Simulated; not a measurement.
A nudged elastic band was laid between two geometries of C2H8BFOSi (14 atoms, charge 0, multiplicity 1).

The calculation used RKS PBE0-D4/STO-3G.

- movable images: 9
- climbing image: yes
- spring: 5.0 eV/Å²
- optimiser: quadratic models (default)
- start path: IDPP
- force threshold: 0.05 eV/Å
- iteration limit: 41
- end points: relaxed

Initial state:

```xyz
14
Properties=species:S:1:pos:R:3
B 1.295 -1.812 1.138
C 0.300 -0.649 1.056
Si -0.267 -0.497 -0.751
F -1.021 -1.856 -1.241
O -1.472 0.709 -0.905
C -0.908 2.033 -0.751
H 2.430 -1.641 0.894
H 0.929 -2.902 1.369
H 0.748 0.322 1.294
H -0.603 -0.791 1.659
H 0.872 -0.190 -1.600
H -1.713 2.764 -0.944
H -0.082 2.250 -1.462
H -0.522 2.232 0.272
```

Final state:

```xyz
14
Properties=species:S:1:pos:R:3
B 1.322 -1.786 1.126
C 0.274 -0.671 1.065
Si -0.282 -0.503 -0.745
F -1.048 -1.853 -1.241
O -1.475 0.716 -0.898
C -0.896 2.034 -0.752
H 1.006 -2.900 1.316
H 2.452 -1.554 0.906
H 0.672 0.315 1.333
H -0.628 -0.871 1.654
H 0.861 -0.203 -1.590
H -1.694 2.773 -0.950
H -0.069 2.238 -1.465
H -0.508 2.236 0.269
```

**Question.** Which bonds break or form, and what moves?

**Answer.** No bond is made or broken. The dihedral H8–B1–C2–Si3 goes from -91 to 85°.

**Question.** What energy profile does the band end with?

**Answer.** The run converged. The highest image is number 5 of 0 to 10, 0.267 eV above the ends, which have the same energy within 2 meV. A vibrational analysis at the climbing image gives one clearly imaginary mode, 296i cm⁻¹: a first-order saddle point. Limits of this set-up: minimal basis.

```
image  path coordinate (Å)  energy (eV)  dihedral H8–B1–C2–Si3 (°)
    0                 0.00        0.000                        -91
    1                 0.46        0.015                       -105
    2                 0.91        0.074                       -126
    3                 1.37        0.157                       -146
    4                 1.83        0.234                       -165
    5                 2.28        0.267                        178
    6                 2.74        0.234                        161
    7                 3.19        0.160                        141
    8                 3.65        0.077                        120
    9                 4.11        0.017                        100
   10                 4.56        0.000                         85
```

**Question.** What is the geometry of the highest image?

**Answer.** 
```xyz
14
Properties=species:S:1:pos:R:3:forces:R:3
B 1.230 -1.961 1.111 -0.01 0.01 0.00
C 0.192 -0.817 0.878 0.00 0.01 0.00
Si -0.163 -0.354 -0.901 0.01 0.01 0.01
F -0.790 -1.629 -1.703 0.00 -0.02 -0.01
O -1.385 0.843 -1.042 0.00 0.01 0.00
C -0.893 2.129 -0.600 0.00 0.00 0.00
H 1.744 -2.540 0.225 0.00 0.00 0.00
H 1.518 -2.268 2.209 0.01 -0.01 0.00
H 0.535 0.064 1.441 0.00 -0.01 0.00
H -0.736 -1.113 1.393 0.00 0.00 0.00
H 1.063 0.104 -1.537 0.00 0.00 0.00
H -1.688 2.875 -0.782 0.00 0.00 0.00
H 0.013 2.472 -1.146 0.00 0.00 0.00
H -0.653 2.166 0.484 0.00 0.00 0.00
```

**Question.** What are the harmonic wavenumbers there?

**Answer.** 296i, 46, 69, 145, 194, 208, 277, 345, 383, 609, 706, 799, 864, 927, 937, 1005, 1083, 1086, 1205, 1215, 1262, 1264, 1371, 1453, 1620, 1635, 1688, 1701, 2615, 2988, 3128, 3251, 3341, 3385, 3431, 3446 cm⁻¹.

The band took 5 iterations and roughly 2.8 core-minutes.

Time of the run: 2.8 min on 1 thread of Arm Neoverse V1, with other jobs on the host, peak memory 0.21 GiB.
